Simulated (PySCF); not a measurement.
Geometries of 2 isomers of CH8GeOSi, from PySCF, PBE0-D3(BJ)/def2-SVP geometry optimisation, gas phase. One conformer each, no zero-point energy, no frequencies.

Question: Which isomer lies lower at this level?
A.
```xyz
12
angstrom
C      2.265    0.390    0.256
O      0.874    0.551    0.219
Si    -0.185   -0.675   -0.180
Ge    -2.364    0.260   -0.095
H      2.675    0.102   -0.730
H      2.574   -0.376    0.991
H      2.724    1.346    0.549
H      0.115   -1.202   -1.553
H     -0.049   -1.822    0.777
H     -3.407   -0.804   -0.492
H     -2.484    1.442   -1.073
H     -2.698    0.758    1.323
```
B.
```xyz
12
angstrom
C      1.870    0.451   -0.075
Ge     0.681   -1.084   -0.141
O     -0.950   -0.510   -0.583
Si    -2.101    0.461    0.098
H      1.865    0.963   -1.048
H      2.899    0.134    0.151
H      1.544    1.160    0.699
H      1.070   -2.074   -1.251
H      0.576   -1.799    1.223
H     -3.257    0.557   -0.839
H     -1.570    1.840    0.350
H     -2.575   -0.095    1.406
```

Answer: B. That is `[CH3][GeH2][O][SiH3]`, 21.9 kcal/mol below the other.

| SMILES | atoms numbered as above | E (Eh) | relative (kcal/mol) | relative (kJ/mol) | dipole (D) |
| --- | --- | --- | --- | --- | --- |
| [CH3][GeH2][O][SiH3] | [CH3:1][GeH2:2][O:3][SiH3:4] | -2483.73384 | 0.0 | 0.0 | 1.75 |
| CO[SiH2][GeH3] | [CH3:1][O:2][SiH2:3][GeH3:4] | -2483.69894 | 21.9 | 91.6 | 1.20 |

Time and hardware: of two timed runs behind this (PBE0-D3(BJ)/def2-SVP geometry optimisation; inputs of 12 atoms), the shorter took 2 min of wall time and the longer 2.9 min, on one thread of Arm Neoverse V1 or Intel Xeon at 2.5 GHz. The hosts were shared with other jobs, which can slow a run.
